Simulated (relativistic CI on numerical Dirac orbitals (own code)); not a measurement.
## Electric-dipole lines of Cf25+

Computed by Dirac-Coulomb-Breit CI, orbitals from a KLI potential per configuration, model QED, unscaled Slater integrals (own radial code, finite nucleus).

Configurations in the expansion (outside the closed core [Kr] 4d10 4f14): 5s²5p⁶5d⁵, 5s²5p⁶5d⁴5f, 5s²5p⁵5d⁶, 5s²5p⁶5d⁴6p, 5s²5p⁶5d³5f6s, 5s²5p⁶5d³6s6p, 5s²5p⁶5d³6s², 5s²5p⁶5d²5f6s², 5s²5p⁶5d²6s²6p, 5p⁶5d⁷, 5p⁵5d⁸. Double excitations out of closed p, d and f shells are left out; levels of such configurations are missing from the list, as are those of other unlisted configurations, and high levels can miss mixing partners.

| λ vac (Å) | Lower | Upper | A (s⁻¹) | gf | Branching (%) |
| --- | --- | --- | --- | --- | --- |
| 80.088 | 5s²5p⁶5d⁵ ⁶S5/2 [2] | 5s²5p⁶5d⁴5f ²F°7/2 [138] | 4.49e+10 | 3.45e-01 | 39.9 |
| 80.705 | 5s²5p⁶5d⁵ ⁶S5/2 [2] | 5s²5p⁶5d⁴5f ⁴D°7/2 [127] | 6.62e+10 | 5.17e-01 | 41.7 |
| 80.745 | 5s²5p⁶5d⁵ ⁴G7/2 [3] | 5s²5p⁶5d⁴5f ⁴I°9/2 [150] | 2.53e+10 | 2.47e-01 | 32.2 |
| 81.838 | 5s²5p⁶5d⁵ ²G9/2 [6] | 5s²5p⁶5d⁴5f ⁴I°11/2 [149] | 5.50e+10 | 6.63e-01 | 65.4 |
| 82.126 | 5s²5p⁶5d⁵ ⁶S5/2 [2] | 5s²5p⁶5d⁴5f ⁴P°5/2 [114] | 5.41e+10 | 3.28e-01 | 39.1 |
| 82.162 | 5s²5p⁶5d⁵ ²H11/2 [5] | 5s²5p⁶5d⁴5f ⁴I°9/2 [139] | 5.17e+10 | 5.23e-01 | 44.1 |
| 82.511 | 5s²5p⁶5d⁵ ⁴G7/2 [3] | 5s²5p⁶5d⁴5f ⁴D°7/2 [127] | 3.82e+10 | 3.12e-01 | 24.0 |
| 82.822 | 5s²5p⁶5d⁵ ²H11/2 [5] | 5s²5p⁶5d⁴5f ⁴L°13/2 [130] | 9.97e+10 | 1.44e+00 | 100.0 |
| 83.109 | 5s²5p⁶5d⁵ ²D5/2 [7] | 5s²5p⁵5d⁶ ²F°7/2 [142] | 4.32e+10 | 3.58e-01 | 58.8 |
| 83.114 | 5s²5p⁶5d⁵ ²F7/2 [9] | 5s²5p⁶5d⁴5f ⁴H°7/2 [147] | 4.84e+10 | 4.01e-01 | 56.4 |
| 83.602 | 5s²5p⁶5d⁵ ⁴P5/2 [1] | 5s²5p⁶5d⁴5f ⁴G°7/2 [56] | 7.79e+10 | 6.53e-01 | 99.2 |
| 83.915 | 5s²5p⁶5d⁵ ²H11/2 [5] | 5s²5p⁶5d⁴5f ⁴H°11/2 [118] | 6.30e+10 | 7.98e-01 | 97.7 |
| 83.997 | 5s²5p⁶5d⁵ ⁴G7/2 [3] | 5s²5p⁶5d⁴5f ⁴P°5/2 [114] | 4.75e+10 | 3.01e-01 | 34.4 |
| 85.277 | 5s²5p⁶5d⁵ ²H11/2 [5] | 5s²5p⁶5d⁴5f ⁴H°9/2 [104] | 5.67e+10 | 6.18e-01 | 68.7 |
| 85.317 | 5s²5p⁶5d⁵ ²G9/2 [6] | 5s²5p⁶5d⁴5f ⁶D°7/2 [113] | 9.75e+10 | 8.51e-01 | 67.5 |
| 86.409 | 5s²5p⁶5d⁵ ⁴G7/2 [3] | 5s²5p⁵5d⁶ ⁴P°5/2 [94] | 7.67e+10 | 5.15e-01 | 66.9 |
| 86.545 | 5s²5p⁶5d⁵ ⁴P5/2 [1] | 5s²5p⁶5d⁴5f ⁴G°5/2 [47] | 5.96e+10 | 4.02e-01 | 97.7 |
| 86.571 | 5s²5p⁶5d⁵ ²G9/2 [6] | 5s²5p⁶5d⁴5f ⁴H°7/2 [101] | 4.12e+10 | 3.70e-01 | 49.9 |
| 86.632 | 5s²5p⁶5d⁵ ²H11/2 [5] | 5s²5p⁶5d⁴5f ⁴F°9/2 [95] | 5.33e+10 | 5.99e-01 | 75.7 |
| 87.603 | 5s²5p⁶5d⁵ ²H11/2 [5] | 5s²5p⁶5d⁴5f ⁴K°11/2 [88] | 3.01e+10 | 4.16e-01 | 88.2 |
| 88.133 | 5s²5p⁶5d⁵ ⁶S5/2 [2] | 5s²5p⁵5d⁶ ⁶P°3/2 [72] | 6.91e+10 | 3.22e-01 | 73.0 |
| 88.615 | 5s²5p⁶5d⁵ ⁴P5/2 [1] | 5s²5p⁵5d⁶ ²P°3/2 [45] | 8.56e+10 | 4.03e-01 | 93.8 |
| 88.807 | 5s²5p⁶5d⁵ ²H11/2 [5] | 5s²5p⁵5d⁶ ²G°9/2 [80] | 5.12e+10 | 6.05e-01 | 87.9 |
| 89.322 | 5s²5p⁶5d⁵ ⁴P5/2 [1] | 5s²5p⁵5d⁶ ⁴D°7/2 [44] | 2.46e+10 | 2.35e-01 | 83.8 |
| 89.758 | 5s²5p⁶5d⁵ ²F7/2 [9] | 5s²5p⁶5d⁴5f ²F°5/2 [87] | 6.23e+10 | 4.51e-01 | 83.0 |
| 90.105 | 5s²5p⁶5d⁵ ⁴P5/2 [1] | 5s²5p⁵5d⁶ ²D°5/2 [43] | 6.28e+10 | 4.59e-01 | 94.2 |
| 90.499 | 5s²5p⁶5d⁵ ²H11/2 [5] | 5s²5p⁵5d⁶ ²H°11/2 [73] | 3.59e+10 | 5.29e-01 | 95.0 |
| 90.875 | 5s²5p⁶5d⁵ ⁶S5/2 [2] | 5s²5p⁵5d⁶ ²F°5/2 [57] | 4.87e+10 | 3.62e-01 | 73.9 |
| 90.965 | 5s²5p⁶5d⁵ ⁴G7/2 [3] | 5s²5p⁵5d⁶ ²F°7/2 [67] | 3.69e+10 | 3.66e-01 | 83.4 |
| 91.555 | 5s²5p⁶5d⁵ ²I13/2 [16] | 5s²5p⁵5d⁶ ²I°13/2 [141] | 3.65e+10 | 6.42e-01 | 95.6 |

Terms are leading LS components. Brackets give the number of a level in order of energy, since labels repeat. The list gives strong lines, with weight on those to low levels, without lines whose two gauges differ by over a factor of 2.5, among the lowest 200 of 1569 levels, so that lines to higher ones, which can be the strongest, are missing. Levels whose partners in the same complex of configurations lie outside the list can be far off, and so can their lines. Rates are taken at the computed energies, electric ones in the length gauge.

At this charge energies of transitions that change n are usually good to better than 1 %, and those within a shell (Δn = 0) to a few per cent. Terms inside the open d or f shell come out 10 to 20 % too wide with unscaled integrals.

LS names give the leading component of a level, which can be under half, so a name can repeat, a term be missing and a line seem to break the LS rules.

The run behind this took 1.1 s of wall time on one thread of Intel Xeon 6975P-C (Granite Rapids). The host was shared with other jobs, which can slow a run.
